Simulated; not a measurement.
Values are calculated unless marked as measured or tabulated.
Charge is removed step by step from the 6s1/2 level of the bohrium ion Bh3+, starting from [Rn] 5f14 6d4. Code: a radial shooting solver on a logarithmic mesh with Libxc functionals. Model: Dirac Kohn-Sham, PBE, spin-unpolarised, spherical densities, finite nucleus; open shells fill j = l - 1/2 first; Fermi nuclear charge, rms radius 5.97 fm (estimated from 0.836 A^(1/3) + 0.57 fm).

| removed (e) | E - E(0) (eV) | eigenvalue (eV) | E minus straight line (eV) |
|---|---|---|---|
| 0 | 0.000 | -124.34 | 0.000 |
| 0.1 | 12.516 | -125.98 | -0.753 |
| 0.2 | 25.196 | -127.63 | -1.342 |
| 0.3 | 38.042 | -129.29 | -1.764 |
| 0.4 | 51.055 | -130.97 | -2.020 |
| 0.5 | 64.235 | -132.65 | -2.108 |
| 0.6 | 77.585 | -134.34 | -2.028 |
| 0.7 | 91.104 | -136.04 | -1.778 |
| 0.8 | 104.79 | -137.75 | -1.357 |
| 0.9 | 118.65 | -139.47 | -0.765 |
| 1 | 132.69 | -141.20 | 0.000 |

Removing the whole electron costs 132.69 eV by Delta-SCF, against 124.34 eV from minus the eigenvalue at the starting occupation. Slater's transition state (half an electron removed) gives 132.65 eV. Integrating minus the eigenvalue over the occupation (Janak's theorem) gives 132.69 eV. The mean slope of the eigenvalue, de/dn, is 16.9 eV per electron.

Timing: 11 timed runs behind this took 0.17 to 0.23 s of wall time each (median 0.21 s), on one thread (processor not recorded).
